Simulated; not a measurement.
Results of a calculation; reference values are marked as such.
Ho3+, 64 electrons, occupied as [Xe] 4f10.

Code: a radial shooting solver on a logarithmic mesh with Libxc functionals. Model: scalar-relativistic Kohn-Sham, exchange-only B88, spin-unpolarised, spherical densities, finite nucleus; Fermi nuclear charge, rms radius 5.2022 fm.

Energy parts (eV):
total: -343161.16
kinetic: 371162.97
electron-nucleus: -839014.57
Hartree: 131944.09
exchange: -7253.65

Orbitals (lengths in bohr, moments of r in powers of bohr):
orbital	occ.	eigenvalue (eV)	<r^4>
1s	2	-55525.17	9.254e-07
2s	2	-9314.332	0.0001447
2p	6	-8256.604	0.0001095
3s	2	-2105.235	0.005498
3p	6	-1781.941	0.005793
3d	10	-1371.336	0.004563
4s	2	-441.1747	0.1338
4p	6	-334.6428	0.1764
4d	10	-190.6570	0.2744
4f	10	-33.7138	1.758
5s	2	-78.8094	4.581
5p	6	-53.2411	8.881
5d	0	-23.9302	45.77
6s	0	-22.7556	150.3
6p	0	-17.1723	313.2

The highest occupied level is 4f at -33.714 eV. For comparison, the ionisation energy in NIST's Atomic Spectra Database is 42.5 eV (semi-empirical). In exact Kohn-Sham theory the highest level is minus the ionisation energy, but local and semilocal functionals leave it too shallow, through self-interaction and a potential that decays too fast; potentials with the right tail come closer.

Beside tabulated values, note that spin-unpolarised runs miss the spin-polarisation part of the exchange energy of open shells.

Cost: the run behind this needed 0.22 s of wall time on one thread (processor not recorded).
